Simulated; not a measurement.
The numbers below are computed, except where a source is named.
Species: Sg VI. Configuration: [Rn] 5f14 6d1. Level of theory: scalar-relativistic Kohn-Sham, BLYP, spin-polarised, spherical densities, finite nucleus; open shells are filled with parallel spins first (spin-orbit coupling, left out, can overturn this in heavy ions); Fermi nuclear charge, rms radius 5.97 fm (estimated from 0.836 A^(1/3) + 0.57 fm) (a radial shooting solver on a logarithmic mesh with Libxc functionals).

Normalised radial functions P(r) = r R(r), r in bohr:

r	6p down	6d down
0.001348	0.0070	0.0000
0.001812	0.0110	0.0001
0.002456	0.0174	0.0002
0.003302	0.0269	0.0005
0.004439	0.0412	0.0010
0.006016	0.0625	0.0021
0.008088	0.0912	0.0044
0.01096	0.1289	0.0092
0.01474	0.1694	0.0185
0.01981	0.2018	0.0357
0.02685	0.2033	0.0659
0.0361	0.1435	0.1100
0.04893	0.0011	0.1641
0.06579	-0.1799	0.2006
0.08845	-0.2825	0.1748
0.1199	-0.1533	0.0406
0.1612	0.1801	-0.1607
0.2184	0.3897	-0.2755
0.2937	0.1129	-0.1250
0.3948	-0.4212	0.2211
0.5351	-0.4935	0.4134
0.7194	0.1471	0.1661
0.975	0.8734	-0.3702
1.311	1.0209	-0.7771
1.762	0.6744	-0.8334
2.388	0.2602	-0.5785
3.211	0.0570	-0.2594
4.352	0.0053	-0.0616
5.851	0.0002	-0.0070

6p down: eigenvalue -93.121 eV, 4 radial nodes at r = 0.0490, 0.139, 0.313, 0.682 bohr, <r> = 1.33 bohr, 90 % of the charge inside 1.90 bohr. 6d down (empty): eigenvalue -51.635 eV, 3 radial nodes at r = 0.128, 0.329, 0.796 bohr, <r> = 1.82 bohr, 90 % of the charge inside 2.65 bohr.

Time and hardware: the calculation behind this took 0.4 s of wall time on one thread (processor not recorded).
